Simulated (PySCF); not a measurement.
# [Lu(MeCN)]3+ at several levels of theory

Computed with PySCF 2.14.0 (density fitting, no spin-orbit coupling) at the geometry relaxed with PBE0:

```xyz
7
[Lu(MeCN)]3+ (singlet in the valence; each metal's 4f electrons, 14 of them, lie in its core potential, out of spins and levels)
Lu    0.0000    0.0000   -0.3862
N     0.0000    0.0000    1.6815
C     0.0000    0.0000    2.8716
C    -0.0001    0.0000    4.2678
H    -1.0507    0.0000    4.6505
H     0.5252   -0.9098    4.6505
H     0.5252    0.9098    4.6505
```

```tsv
level	basis	state	HOMO (eV)	gap (eV)	charge on Lu1 (e)	population of f-type functions on Lu1 (polarisation alone where 4f lies in the core)	dipole about the centre of mass (D)	largest force component (eV/Å)
PBE0	Lu lcecp-1-SVP with ECP60, N def2-SVP, C def2-SVP, H def2-SVP	singlet	-24.49	5.51	2.29	0.03	6.97	0.01
HF	the same	singlet	-27.45	11.37	2.48	0.03	5.23	4.20
PBE0	Lu lcecp-1-TZVP with ECP60, N def2-TZVP, C def2-TZVP, H def2-TZVP	singlet	-24.45	5.53	2.44	0.02	7.04	0.70
```

In the lcecp rows the 4f levels are missing from HOMO and gap, and the state counts the valence alone.

Charges are Mulliken's, which hang on the basis. The relaxation used the grid (50, 194), these runs (75, 302) or, all-electron (x2c bases, spin-free X2C Hamiltonian), (99, 590).

**Question.** What does PBE with Lu lcecp-1-SVP with ECP60, N def2-SVP, C def2-SVP, H def2-SVP give here?

**Answer.** state singlet, HOMO (eV) -23.32, gap (eV) 3.49, charge on Lu1 (e) 2.20, population of f-type functions on Lu1 (polarisation alone where 4f lies in the core) 0.02, dipole about the centre of mass (D) 7.87, largest force component (eV/Å) 1.48. Time: 4.6 s on 2 threads of Arm Neoverse V1, on a shared host, from an already converged density.

In the first row's basis the gap widens with exact exchange: 3.5 eV for PBE (none); 5.5 eV for PBE0 (a fixed share); 11.4 eV for Hartree–Fock (rising or full at long range).

An lcecp potential fixes the number of 4f electrons, so in runs with it no electron can move into or out of that shell.
